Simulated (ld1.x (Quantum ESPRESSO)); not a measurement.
# Plane-wave convergence, TM potential for holmium

Ho, norm-conserving Troullier–Martins (Kleinman–Bylander form), made with ld1.x (Quantum ESPRESSO) 7.5 (PBE, scalar-relativistic). Core [Kr] 4d10 4f10, reference 5s2 5p6 5d1 6s2 6p0. Waves: 5p (bound): rc 1.55 bohr; 5d (bound): rc 2.15 bohr; 5s (bound): rc 1.40 bohr. Local part: the s channel. Core correction: none.

Occupied shells without a wave of their own: 6s. They enter only through the test configuration that unscreens the potential.

The pseudo-atom Hamiltonian at the reference potential is diagonalised in spherical Bessel functions j_l(qr) that vanish at 20 bohr, with q² up to the cutoff. All-electron valence levels (Ry): 5p -2.1413, 6p -0.0979, 5d -0.1616, 5s -3.9990, 6s -0.3188.

**Question.** How do the lowest levels (Ry) of each channel move with the cutoff, and are there ghosts?

**Answer.**

```
cutoff (Ry)     p #1     p #2    p #3     d #1    d #2     s #1     s #2    f #1  Σ f·Δε (mRy)
          8  -1.9536  -0.0845  0.0489  -0.0929  0.0551  -3.3234  -0.2596  0.0969        2676.3
         18  -2.0640  -0.0936  0.0460  -0.1597  0.0493  -3.8200  -0.3017  0.0969         869.8
         40  -2.1379  -0.0982  0.0447  -0.1616  0.0492  -3.9657  -0.3218  0.0969          92.6
         60  -2.1394  -0.0983  0.0447  -0.1616  0.0492  -3.9906  -0.3235  0.0969          30.2
        110  -2.1412  -0.0984  0.0446  -0.1616  0.0492  -3.9981  -0.3245  0.0969           2.2
        180  -2.1413  -0.0984  0.0446  -0.1616  0.0492  -3.9990  -0.3246  0.0969           0.1
        400  -2.1413  -0.0984  0.0446  -0.1616  0.0492  -3.9990  -0.3246  0.0969           0.0
```

Result: no extra level below or beside the all-electron valence levels (p, d, s, f tested); 10 mRy is reached at 80 Ry and 1 mRy at 140 Ry.

Its largest configuration-test error is -419 meV.

The run behind this took 1.9 s (wall time) on one thread (processor not recorded).
